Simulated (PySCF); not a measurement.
## NMR parameters of Cu(AsMe3)Me

Cu(AsMe3)Me, C4H12AsCu.

Bonds: Cu1-As2, Cu1-C15, As2-C3, As2-C4, As2-C5. C3 carries H6, H7, H8; C4 carries H9, H10, H11; C5 carries H12, H13, H14; C15 carries H16, H17, H18.

GIAO calculations in PySCF 2.14 on the PBE0-D3(BJ)/def2-SVP structure: isolated species, non-relativistic, equivalent atoms averaged; basis pcSseg-1 (pcSseg-2 on Cu).

(1) Give the isotropic shieldings (ppm) with B3LYP, PBE, PBE0.

(2) And the chemical shifts, against references computed in the same way?

(3) Which part of the shielding of As2 depends on the functional?

(4) What couplings does PBE/pcJ-1 (pcSseg-1 on As, pcSseg-1 on Cu) (without the spin–dipole term) give?

## Answers

(1) 
```json
{"atoms": "As2", "environment": "arsenic bonded to 3 C, Cu", "B3LYP": "1369", "PBE": "1359", "PBE0": "1431"}
{"atoms": "Cu1", "environment": "Cu bonded to C, As", "B3LYP": "1127", "PBE": "965", "PBE0": "1162"}
{"atoms": "C3/C4/C5", "environment": "carbon bonded to As, 3 H", "B3LYP": "165.4", "PBE": "165.4", "PBE0": "171.6"}
{"atoms": "C15", "environment": "carbon bonded to Cu, 3 H", "B3LYP": "194.6", "PBE": "191.9", "PBE0": "200.2"}
{"atoms": "H6/H7/H8/H9/H10/H11/H12/H13/H14", "environment": "hydrogen on a carbon bonded to As", "B3LYP": "30.42", "PBE": "30.22", "PBE0": "30.30"}
{"atoms": "H16/H17/H18", "environment": "hydrogen on a carbon bonded to Cu", "B3LYP": "32.07", "PBE": "31.70", "PBE0": "32.03"}
{"atoms": "HOMO–LUMO gap (eV)", "environment": "–", "B3LYP": "5.34", "PBE": "3.84", "PBE0": "5.70"}
```

(2) 
| atoms | nucleus, reference | B3LYP | PBE | PBE0 |
| --- | --- | --- | --- | --- |
| As2 | 75As, AsH3 | 495 | 512 | 479 |
| C3/C4/C5 | 13C, TMS | 13.9 | 14.6 | 12.8 |
| C15 | 13C, TMS | -15.3 | -11.9 | -15.8 |
| H6/H7/H8/H9/H10/H11/H12/H13/H14 | 1H, TMS | 0.96 | 0.98 | 0.96 |
| H16/H17/H18 | 1H, TMS | -0.68 | -0.50 | -0.76 |

(3) Diamagnetic: B3LYP 2878, PBE 2879, PBE0 2879 ppm; paramagnetic: B3LYP -1510, PBE -1519, PBE0 -1448 ppm. The diamagnetic part, set mainly by inner electrons, hardly moves; the paramagnetic part goes with low-lying magnetically allowed excitations and carries the spread.

(4) 1J(C3,H6) = 129.3, 1J(C15,H16) = 116.6, 2J(H16,H17) = -11.4, 2J(H6,H7) = -11.2, 3J(C3,H9) = 3.5 Hz (averaged over equivalent pairs; isotopes 13C, 1H).

Relativistic effects, spin–orbit coupling among them, are left out; they matter for As and for the light atoms bonded to it.

Run times: 4 timed runs behind this (inputs of 18 atoms) took 59 s to 2.2 min of wall time each, on one thread of Arm Neoverse V1. Of these: B3LYP/pcSseg-1 Cu:pcSseg-2 NMR shielding, 59 s; PBE0/pcSseg-1 Cu:pcSseg-2 NMR shielding, 84 s; PBE/pcSseg-1 Cu:pcSseg-2 NMR shielding, 85 s. Each time covers all that its run computed. The hosts were shared with other jobs.
